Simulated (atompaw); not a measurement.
**Scattering properties, PAW (atompaw) potential for Ga**

gallium (Ga), PAW, made with atompaw 4.2.0.5 (PBE, scalar-relativistic). Core [Ar], reference 3d10 4s1 4p2. Waves: 4s (bound): rc 2.20 bohr; 4s channel at 1.55 Ry: rc 2.20 bohr; 4p (bound): rc 1.95 bohr; 4p channel at 0.35 Ry: rc 2.20 bohr; 3d (bound): rc 0.65 bohr; 3d channel at -0.75 Ry: rc 0.65 bohr. Local part: bessel scheme, radius 1.55 bohr. Core correction: smooth core density matched at 1.35 bohr. Augmentation charge: sinc compensation charge, radius 2.15 bohr; PAW radius 2.20 bohr; waves and projectors: custom rrkj vanderbiltortho.

The phase is arctan(r·u′/u) with u = r·R(r), unwrapped; energies in Ry, scanned from -4 to 5 Ry. A pole is an energy at which the radial function vanishes at the test radius. The pseudo phase is shifted by a multiple of π to meet the all-electron one at the reference energy, and phase errors are pseudo minus all-electron; the curves can meet again beyond the range given. Levels narrower than the energy grid can be missing from the lists of poles.

```json
{"channel": "s", "radius (bohr)": "2.21", "reference energy (Ry)": "-0.74", "poles, all-electron": "1.43", "poles, pseudo": "1.43", "unbroken range about the reference energy with phases within 0.05 rad": "below 4.8", "phase error 1 Ry above the reference energy (rad)": "-0.000"}
{"channel": "p", "radius (bohr)": "2.21", "reference energy (Ry)": "-0.25", "poles, all-electron": "2.77", "poles, pseudo": "2.74", "unbroken range about the reference energy with phases within 0.05 rad": "the whole range", "phase error 1 Ry above the reference energy (rad)": "+0.000"}
{"channel": "d", "radius (bohr)": "2.21", "reference energy (Ry)": "-1.55", "poles, all-electron": "-1.46", "poles, pseudo": "-1.46", "unbroken range about the reference energy with phases within 0.05 rad": "the whole range", "phase error 1 Ry above the reference energy (rad)": "+0.000"}
```

Phases in the s channel:

| E (Ry) | all-electron | pseudo |
| --- | --- | --- |
| -4.00 | 1.288 | 1.288 |
| -3.52 | 1.257 | 1.256 |
| -3.04 | 1.213 | 1.213 |
| -2.56 | 1.147 | 1.147 |
| -2.08 | 1.036 | 1.036 |
| -1.60 | 0.810 | 0.809 |
| -1.12 | 0.245 | 0.244 |
| -0.64 | -0.688 | -0.688 |
| -0.16 | -1.177 | -1.177 |
| 0.32 | -1.379 | -1.379 |
| 0.80 | -1.485 | -1.486 |
| 1.28 | -1.554 | -1.554 |
| 1.76 | -1.605 | -1.605 |
| 2.24 | -1.647 | -1.647 |
| 2.72 | -1.687 | -1.687 |
| 3.20 | -1.728 | -1.730 |
| 3.68 | -1.775 | -1.779 |
| 4.16 | -1.834 | -1.845 |
| 4.64 | -1.917 | -1.948 |

Timing: the atompaw run behind this needed 7.3 s of wall time on one thread (processor not recorded).
